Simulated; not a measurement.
The californium ion Cf81+, 17 electrons, occupied as [Ne] 3s2 3p4 3d1 (not the ground configuration).

Method: Dirac Kohn-Sham, LDA (Slater exchange, Perdew-Wang correlation), spin-unpolarised, spherical densities, finite nucleus; open shells fill j = l - 1/2 first; Fermi nuclear charge, rms radius 5.84 fm (estimated from 0.836 A^(1/3) + 0.57 fm); computed with a radial shooting solver on a logarithmic mesh with Libxc functionals.

Energy parts (Ry):
total: -48831.9465
kinetic: 65786.3824
electron-nucleus: -118246.0727
Hartree: 4114.7678
exchange-correlation: -487.0240

Orbitals (lengths in bohr, moments of r in powers of bohr; <r^-3> diverges for s and p1/2):
orbital,occ.,eigenvalue (Ry),<r^-3>,small-component weight
1s1/2,2,-10482.63,-,1.48e-01
2s1/2,2,-2439.427,-,3.58e-02
2p1/2,2,-2384.959,-,3.59e-02
2p3/2,4,-1991.608,45510,2.97e-02
3s1/2,2,-963.6880,-,1.39e-02
3p1/2,2,-942.8888,-,1.38e-02
3p3/2,2,-837.0633,13570,1.21e-02
3d3/2,1,-810.4762,2491,1.18e-02
3d5/2,0,-788.3524,1847,1.14e-02
4s1/2,0,-505.9253,-,7.13e-03
4p1/2,0,-497.0024,-,7.08e-03
4p3/2,0,-455.3509,5580,6.45e-03

The highest occupied level is 3d3/2 at -11027.1 eV. The electron density at the nucleus is 1.017e+07 e/bohr^3.

Run time: the calculation behind this took 0.06 s on one thread (processor not recorded).
